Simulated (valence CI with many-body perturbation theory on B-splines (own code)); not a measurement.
# Rn⁷³⁺ in three bases

Calculated by configuration interaction combined with many-body perturbation theory (CI+MBPT): three valence electrons over a frozen Dirac-Fock core [Ne], a basis of 9 s, 9 p, 8 d, 6 f, 3 g, 1 h functions for each j, with the one-electron correlation potential Σ1, the two-electron term Σ2, the three-electron term Σ3, Breit, model QED; selected CI, second order for the rest, scaled by the run's own slope (own B-spline code, finite nucleus).

No measured spectrum was set against this ion. As an estimate, large intervals hold to a few tenths of a per cent, small ones and those within an open d or f shell to about a per cent.

The reference run has the lowest level (3s^2 3p1/2) J=1/2 and an ionisation energy of 9781.32 eV. Its largest variational space holds 8321 state functions.

Levels are named by their leading jj configuration (3d3/2^4 stands for four electrons in 3d with j = 3/2), which in mixed levels can hold well under half, so a name can repeat and another be missing. Letters in brackets count levels of one name in rising energy.

Changed runs:
A. basis 6 s, 6 p, 5 d, 3 f, 1 g
B. basis 5 s, 5 p, 4 d, 2 f

Excitation energies of the reference run in cm⁻¹, and shifts in cm⁻¹:

```csv
Level,Reference,A,B
(3s 3p1/2^2) J=1/2,1739470,-43,-86
(3s^2 3p3/2) J=3/2,6074940,-40,-111
(3s 3p1/2 3p3/2) J=3/2 [a],7505340,-219,-670
(3s 3p1/2 3p3/2) J=5/2,7688070,-42,-163
(3s 3p1/2 3p3/2) J=3/2 [b],7870770,-30,-106
(3s 3p1/2 3p3/2) J=1/2,7986260,-3.0,+47
(3s^2 3d3/2) J=3/2,8383570,+288,+931
(3s 3p1/2 3d3/2) J=3/2 [a],9526260,-124,-397
(3s^2 3d5/2) J=5/2,9599600,+230,+637
(3p1/2^2 3p3/2) J=3/2,9665720,-74,-181
(3s 3p1/2 3d3/2) J=5/2,9741730,+97,+183
(3s 3p1/2 3d3/2) J=1/2,10009900,+201,+545
Ionisation energy (eV),9781.32,-0.022,-0.08
```

Cost: 3 timed runs behind this took 13 to 25 s of wall time each, on one thread of Arm Neoverse N1. The hosts were shared, so the times are rough.
